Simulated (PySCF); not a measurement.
## Spinor energies of Lr⁷⁶⁺ (lawrencium, charge +76)

Start: [Ar] 3d9; 3d3/2 filled at m_j = -1/2, +1/2, +3/2; 3d5/2 filled at m_j = -5/2, -3/2, -1/2, +1/2, +3/2, +5/2. Calculated with PySCF 2.14 in an uncontracted even-tempered set (15 s from 30 bohr⁻², ratio 2.8; 13 p from 39 bohr⁻², ratio 2.8; 8 d from 39 bohr⁻², ratio 2.8; 3 f from 140 bohr⁻², ratio 3): generalised Hartree-Fock with the X2C-1e Hamiltonian and a Gaussian nucleus; one run each with spin-orbit coupling (SO) screened by Boettger's factors, then bare. This is a chosen level, not necessarily the ground level.

```
spinor shell  electrons  ε, screened SO (eV)  ε, bare SO (eV)  weight of nominal j (bare SO)  rms radius, bare SO (bohr)
       1s1/2          2            -159614.7        -159607.4                          1.000                      0.0127
       2s1/2          2             -35842.3         -35840.4                          1.000                      0.0515
       2p1/2          2             -34895.2         -35047.2                          1.000                      0.0424
       2p3/2          4             -28040.1         -28010.2                          1.000                      0.0536
       3s1/2          2             -13187.0         -13186.5                          1.000                       0.130
       3p1/2          2             -12765.9         -12802.9                          1.000                       0.122
       3p3/2          4             -11037.1         -11029.4                          1.000                       0.143
       3d3/2          3             -10463.1         -10486.4                          1.000                       0.121
       3d5/2          6             -10132.0         -10118.7                          1.000                       0.127
```

```
   quantity   screened SO       bare SO
E (hartree)  -31696.88475  -31705.29613
        M_J           3/2           3/2
       ⟨J²⟩         3.750         3.750
       ⟨L²⟩         6.296         6.311
       ⟨S²⟩         1.046         1.061
```

Each row is a mean over spinors that exchange with the open shell spreads, by up to 40.840 eV (3p1/2).

Breit and QED terms are absent; they matter most for the inner s and p1/2 levels.

Densities and radii are taken from the X2C orbitals without a picture-change correction, which distorts them close to the nucleus.
